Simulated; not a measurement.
An input meant for C₃H₃CuN₄⁻ (charge -1, doublet).

```yaml
crystal:
  periodic: [false, false, false]
  atoms:
    - {symbol: Xx, position_ang: [-0.004166, 0.560775, -0.237276]}
    - {symbol: C, position_ang: [1.889591, 0.304697, -0.672037]}
    - {symbol: N, position_ang: [2.993478, -0.031233, -0.877674]}
    - {symbol: C, position_ang: [0.007209, 2.393306, 0.425011]}
    - {symbol: N, position_ang: [0.012850, 3.480757, 0.859776]}
    - {symbol: C, position_ang: [-1.910232, 0.309019, -0.614937]}
    - {symbol: N, position_ang: [-3.020773, -0.024792, -0.785334]}
    - {symbol: N, position_ang: [0.005544, -1.494251, 0.423659]}
    - {symbol: H, position_ang: [0.834221, -1.712627, 0.972170]}
    - {symbol: H, position_ang: [0.034450, -2.052471, -0.426399]}
    - {symbol: H, position_ang: [-0.842192, -1.733180, 0.933021]}
basis:
  gaussian: {orbitals: x2c-TZVPPall}
total_charge: -1
magnetization: {spin_polarized: true, initial_magnetization: 1}
hamiltonian: {xc: {name: wB97}}
scf: {lower_state_search: off}
```

```sh
$ dft run in.yaml --threads 4 --pin off --events-out ev --progress --plain --max-ram 4787MiB
```

Shortened log:

```
Error: YAML parse error: error: line 4 column 16: `Xx` is not an element symbol (H … Og, case-exact)
 --> <input>:4:16
2 |   periodic: [false, false, false]
3 |   atoms:
4 |     - {symbol: Xx, position_ang: [-0.004166, 0.560775, -0.237276]}
5 |     - {symbol: C, position_ang: [1.889591, 0.304697, -0.672037]}
6 |     - {symbol: N, position_ang: [2.993478, -0.031233, -0.877674]}
```

In this input an element symbol is wrong. The program refused the input.

Time and hardware: the run behind this (11 atoms in its input) lasted 0.05 s of wall time on 4 threads of Arm Neoverse V2. The host was shared, and the program was a development build.
